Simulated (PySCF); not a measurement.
## UHF on Rf⁶⁵⁺ (rutherfordium, charge +65)

Configuration: [Kr] 4d3, high-spin 4F determinant. Computed with PySCF 2.14 in an uncontracted even-tempered set (17 s from 11 bohr⁻², ratio 2.5; 11 p from 14 bohr⁻², ratio 2.5; 8 d from 14 bohr⁻², ratio 2.5; 4 f from 59 bohr⁻², ratio 2.7; 3 g from 88 bohr⁻², ratio 2.7), with the non-relativistic Hamiltonian (point nucleus).

| Quantity | Value |
| --- | --- |
| Total energy | -30765.906299 hartree |
| One-electron energy | -35739.7707 hartree |
| Hartree (Coulomb) energy | 5340.5775 hartree |
| Exchange energy | -366.7130 hartree |
| Kinetic energy | 30760.45600 hartree |
| ⟨S²⟩ | 3.7502 |
| ⟨L²⟩ | 12.003 |
| Sum of ⟨r⟩ | 5.833 bohr |
| Sum of ⟨r²⟩ | 1.346 bohr² |
| Density at the nucleus (Gaussians lack the cusp) | 806000 bohr⁻³ |
| Spin density at the nucleus | -3.48 bohr⁻³ |

```json
{"shell": "1s α", "electrons": "1", "mean orbital energy (hartree)": "-4935.15294", "spread (hartree)": "0", "rms radius, mean of both spins (bohr)": "0.0168"}
{"shell": "1s β", "electrons": "1", "mean orbital energy (hartree)": "-4935.13480", "spread (hartree)": "0", "rms radius, mean of both spins (bohr)": "0.0168"}
{"shell": "2s α", "electrons": "1", "mean orbital energy (hartree)": "-1002.74382", "spread (hartree)": "0", "rms radius, mean of both spins (bohr)": "0.0654"}
{"shell": "2s β", "electrons": "1", "mean orbital energy (hartree)": "-1002.28772", "spread (hartree)": "0", "rms radius, mean of both spins (bohr)": "0.0654"}
{"shell": "2p α", "electrons": "3", "mean orbital energy (hartree)": "-977.73225", "spread (hartree)": "0", "rms radius, mean of both spins (bohr)": "0.0560"}
{"shell": "2p β", "electrons": "3", "mean orbital energy (hartree)": "-977.27442", "spread (hartree)": "0", "rms radius, mean of both spins (bohr)": "0.0560"}
{"shell": "3s α", "electrons": "1", "mean orbital energy (hartree)": "-364.90477", "spread (hartree)": "0", "rms radius, mean of both spins (bohr)": "0.156"}
{"shell": "3s β", "electrons": "1", "mean orbital energy (hartree)": "-364.63888", "spread (hartree)": "0", "rms radius, mean of both spins (bohr)": "0.156"}
{"shell": "3p α", "electrons": "3", "mean orbital energy (hartree)": "-352.87070", "spread (hartree)": "0", "rms radius, mean of both spins (bohr)": "0.149"}
{"shell": "3p β", "electrons": "3", "mean orbital energy (hartree)": "-352.62453", "spread (hartree)": "0", "rms radius, mean of both spins (bohr)": "0.149"}
{"shell": "3d α", "electrons": "5", "mean orbital energy (hartree)": "-331.14034", "spread (hartree)": "0.34912", "rms radius, mean of both spins (bohr)": "0.128"}
{"shell": "3d β", "electrons": "5", "mean orbital energy (hartree)": "-330.72355", "spread (hartree)": "0.10971", "rms radius, mean of both spins (bohr)": "0.128"}
{"shell": "4s α", "electrons": "1", "mean orbital energy (hartree)": "-179.95751", "spread (hartree)": "0", "rms radius, mean of both spins (bohr)": "0.308"}
{"shell": "4s β", "electrons": "1", "mean orbital energy (hartree)": "-179.08962", "spread (hartree)": "0", "rms radius, mean of both spins (bohr)": "0.308"}
{"shell": "4p α", "electrons": "3", "mean orbital energy (hartree)": "-174.38229", "spread (hartree)": "0", "rms radius, mean of both spins (bohr)": "0.300"}
{"shell": "4p β", "electrons": "3", "mean orbital energy (hartree)": "-173.27277", "spread (hartree)": "0", "rms radius, mean of both spins (bohr)": "0.300"}
{"shell": "4d α", "electrons": "3", "mean orbital energy (hartree)": "-164.78054", "spread (hartree)": "0", "rms radius, mean of both spins (bohr)": "0.284"}
```

A non-relativistic calculation at this Z misses sizeable relativistic shifts. Spin-orbit coupling is strong in this species (close to jj coupling), so the high-spin LS determinant is a model state, not a physical level.

Spin-orbit constants ζ (cm⁻¹) from the X2C one-electron operator on these orbitals (non-relativistic here): bare nucleus, nucleus screened by l(l+1)(2l+1)/3 electrons, and screened by the Breit-Pauli mean field of the electrons.

| shell | bare | screened nucleus | mean field |
| --- | --- | --- | --- |
| 2p | 18180000 | 17830000 | 17640000 |
| 3p | 4150000 | 4071000 | 4021000 |
| 3d | 1015000 | 917000 | 903800 |
| 4p | 1395000 | 1368000 | 1352000 |
| 4d | 332400 | 300400 | 296400 |

To first order the Landé constant is A = 98790 cm⁻¹, so the lowest level has J = 3/2 and lies 73.5 eV below the centre of the term. This holds in LS coupling only, and this species is close to jj coupling.
